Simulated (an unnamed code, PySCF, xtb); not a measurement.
Breaking the C2–B1 bond in CH5B (SMILES BC) (multiplicity 1 held, fragments rigid). Energies count from the point at 1.551 Å.
Geometry at that point (charge 0, multiplicity 1):
```xyz
7

B      0.86684     0.07932     0.01138
C     -0.67657    -0.06721    -0.04120
H      1.56564    -0.86459     0.22852
H      1.38572     1.14906    -0.10199
H     -0.99454     0.07635     1.00658
H     -1.03720    -1.05650    -0.32707
H     -1.19436     0.70236    -0.61575
```

```csv
level,energy at R = 4.964 Å (eV),cost
GFN2-xTB,5.953,-
R-HF/3-21G,9.228,-
R-HF/6-31G*,9.197,-
U-HF/6-31G*,4.040,-
R-HF/cc-pVTZ,8.601,-
U-HF/cc-pVTZ,3.961,-
R-r2SCAN/cc-pVTZ,6.690,×2
U-r2SCAN/cc-pVTZ,4.993,-
R-B3LYP/cc-pVTZ,6.717,×0.8
U-B3LYP/cc-pVTZ,5.090,-
U-wB97X-V/cc-pVTZ,5.342,-
U-MP2/cc-pVTZ,5.253,-
R-SCS-MP2/cc-pVTZ,5.667,-
U-SCS-MP2/cc-pVTZ,5.213,-
U-CCSD/cc-pVTZ,5.061,-
R-CCSD(T)/cc-pVTZ,4.742,×10
U-CCSD(T)/cc-pVTZ,5.148,-
"SC-NEVPT2 on CASSCF(2,2)/cc-pVTZ",5.139,-
"FIC-NEVPT4(SD) on CASSCF(2,2)/cc-pVTZ",5.100,-
"FIC-MRCISD+Q on CASSCF(2,2)/cc-pVTZ",5.104,-
```

The rows run from 3.961 (U-HF/cc-pVTZ) to 9.228 eV (R-HF/3-21G). The 3 U-functionals in cc-pVTZ without D3 or D4 span 0.349, from U-r2SCAN to U-wB97X-V. At so long a bond restricted coupled cluster breaks down: R-CCSD(T) falls to 4.742 eV, below U-CCSD(T) (5.148) and the multireference rows (5.100 to 5.139), which is a failure of the method and not the bond's true energy.

Restricted levels (R-, RO-) in cc, def2 and unpolarised 6-31G sets keep to the state of the molecule at rest. U- levels take the lowest unrestricted solution at each point, which mixes spins at long bonds. Active spaces are followed from a long bond inwards. Levels need not reach the same state.

Correlated levels freeze the cores. Rows in 3-21G, 6-31G* carry no dispersion term and start afresh at each structure (6-31G* with six Cartesian d functions).

Doubts at one or more of the structures used: a restricted determinant that unrestricted orbitals would lower (R-HF/3-21G, R-HF/6-31G*, R-HF/cc-pVTZ, R-r2SCAN/cc-pVTZ, R-B3LYP/cc-pVTZ, R-SCS-MP2/cc-pVTZ, R-CCSD(T)/cc-pVTZ); a spin-contaminated determinant (U-HF/6-31G*, U-HF/cc-pVTZ, U-r2SCAN/cc-pVTZ, U-B3LYP/cc-pVTZ, U-wB97X-V/cc-pVTZ, U-MP2/cc-pVTZ, U-SCS-MP2/cc-pVTZ, U-CCSD/cc-pVTZ, U-CCSD(T)/cc-pVTZ); other coupled-cluster roots lie near (R-CCSD(T)/cc-pVTZ).

The values were computed with the unnamed code (Gaussian orbitals); PySCF for 3-21G rows, 6-31G* rows; xtb for the GFN methods. Each number belongs to the level named beside it. The GFN methods have no spin term and hold the electronic entropy of 300 K.

Costs are rough ratios of core time to R-PBE/cc-pVTZ (about 3 s over the structures, on one shared machine); a dash marks a level with no comparable run of its own.

The unnamed code is an electronic-structure program.
